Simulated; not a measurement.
Problem. Successive ionisation energies (eV) of one element, from differences of total energies of ions in their ground configurations, starting at charge 0: 5.629, 12.652, 18.197, 31.146, 45.617. All-electron calculation, Dirac Kohn-Sham, PBE, spin-unpolarised, spherical densities, point nucleus; open shells fill j = l - 1/2 first. Program: a radial shooting solver on a logarithmic mesh with Libxc functionals. Which element is it?

Solution. Protactinium (Z = 91). The first species listed is Pa in [Rn] 5f2 6d1 7s2, the last Pa4+ in [Rn] 5f1.

Timing: 6 timed runs behind this took 0.24 to 5.3 s of wall time each (median 0.27 s), on one thread (processor not recorded).
